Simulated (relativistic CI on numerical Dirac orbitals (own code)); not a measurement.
Computed by Dirac-Coulomb-Breit CI, orbitals from a KLI potential per configuration, a model potential for QED, unscaled Slater integrals (own radial code, finite nucleus).

Configuration list (outside the closed core [Ne]): 3s²3p², 3s²3p3d, 3s3p³, 3s²3d², 3p⁴, 3s3p²3d, 3p²3d², 3s3p3d², 3p³3d, 3s²3d4s, 3s²3d4p, 3s²3p4s, 3s3p3d4s, 3p³4s, 3s²3p4p, 3s3p3d4p, 3p³4p, 3s²3p4d, 3p²3d4s, 3s²3p4f, 3s3p²4s, 3p²3d4p, 3s3p²4p, 3s3p²4d, 3s3p²4f, 3s²4s², 3s²3p5s, 3s²4s4p, 3s²3p5p, 3s²3p5d, 3s²3p5f, 3s²3p5g, 3s²4p², 3s3p4s², 3s3p4s4p, 3s3p²5s. Levels of other configurations are missing.

At this charge energies of transitions that change n are usually good to better than 1 %, and those within a shell (Δn = 0) to a few per cent.

Outline of the computed level scheme of Th LXXVII. Lowest level of each configuration: 3s²3p² ³P0 at 0.00 eV; 3s3p³ ³P°2 at 1156.90 eV; 3s²3p3d ³F°2 at 1202.90 eV; 3s3p²3d ³D1 at 1445.10 eV; 3p⁴ ³P2 at 2363.31 eV.

Some strong electric-dipole decays among the lowest 45 levels: 3s²3p3d ³D°1 → 3s²3p² ³P0 (2.9e+13 s⁻¹); 3s3p²3d ³D1 → 3s3p³ ³D°1 (2.7e+13 s⁻¹); 3s²3p3d ³P°1 → 3s²3p² ³P1 (2.3e+13 s⁻¹); 3s²3p3d ³D°2 → 3s²3p² ¹D2 (2.3e+13 s⁻¹); 3s²3p3d ³P°0 → 3s²3p² ³P1 (2.0e+13 s⁻¹); 3s3p²3d ³D2 → 3s3p³ ³P°2 (1.9e+13 s⁻¹); 3s3p²3d ³P0 → 3s3p³ ³D°1 (1.8e+13 s⁻¹); 3s3p²3d ³D1 → 3s²3p3d ³F°2 (1.5e+13 s⁻¹).

LS names give the leading component of a level, which can be under half, so a name can repeat, a term be missing and a line seem to break the LS rules.

Time and hardware: the run behind this needed 2.4 s of wall time on one thread (processor not recorded).
